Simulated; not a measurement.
`CCB(N)F` + HBr → `CCB(N)Br` + H–F  (ligand exchange at a B–F bond)

Isolated molecules relaxed with PBE0-D4/def2-TZVP; ΔE leaves out vibrations. CCSD(T)/CBS is the MP2 limit (def2-TZVPP, def2-QZVPP) plus CCSD(T) − MP2 in def2-TZVPP, frozen cores. This one scheme is used for every species. DFT in def2-TZVPP. B3LYP here is the variant with VWN-RPA as its local correlation; programs differ in this. For Br outer-core shells are correlated without core-valence functions, which leaves a few kJ/mol of doubt a bond. Scalar relativity is left out up to krypton. Each species was taken in one conformer, which may not be the lowest.

```
             level  ΔE (kcal/mol)  difference from CCSD(T)/CBS
       LDA (SPW92)           12.8                          2.4
         revPBE-D4           10.3                         -0.1
         r2SCAN-D4           13.3                          2.9
            B97M-V           14.9                          4.5
          B3LYP-D4           13.7                          3.3
      CAM-B3LYP-D4           15.4                          5.0
         CAM-B3LYP           16.7                          6.3
     CCSD/def2-SVP           17.5                          7.1
SCS-MP2/def2-TZVPP           11.5                          1.1
    CCSD/CBS(def2)           11.3                          0.9
       CCSD(T)/CBS           10.4                            0
```

Largest T1 diagnostic among the species: 0.011.

Leaving LDA and LC-ωPBE aside and taking each functional with its dispersion term where it has one, the values spread over 5.1 kcal/mol, from revPBE-D4 to CAM-B3LYP-D4. At CCSD(T), def2-SVP lies +6.5 kcal/mol from the extrapolated value and def2-TZVPP +1.5 kcal/mol. The D4 term adds −2.2 kcal/mol with B3LYP and −1.2 kcal/mol with PBE0; it sums over pairs of atoms, weighted by their polarisabilities, and B3LYP, whose exchange is more repulsive, gets the larger term.

CCSD(T)/CBS has its own doubt, a few kJ/mol and more with outer-core shells, so smaller differences from it don't rank the levels.

Wall times of runs on species here (2 to 12 atoms): revPBE-D4/def2-TZVPP single point (4 runs), 0.15 to 2.6 s each on 2 to 4 threads; CAM-B3LYP-D4/def2-TZVPP single point (4 runs), 0.2 to 4.8 s each on 2 to 4 threads; B3LYP-D4/def2-TZVPP single point (4 runs), 0.25 to 6.5 s each on 2 to 4 threads; CCSD(T)/def2-QZVPP single point (2 runs), 0.75 to 6.5 s each on 2 threads; PBE0-D4/def2-TZVP relaxation (4 runs), 0.76 to 35 s each on 2 to 4 threads; CCSD(T)/def2-TZVPP single point (4 runs), 0.25 s to 6.1 min each on 2 to 4 threads. They ran on AMD EPYC 7R13 or Arm Neoverse V2 (where recorded). Some hosts were shared, and the program was a development build.
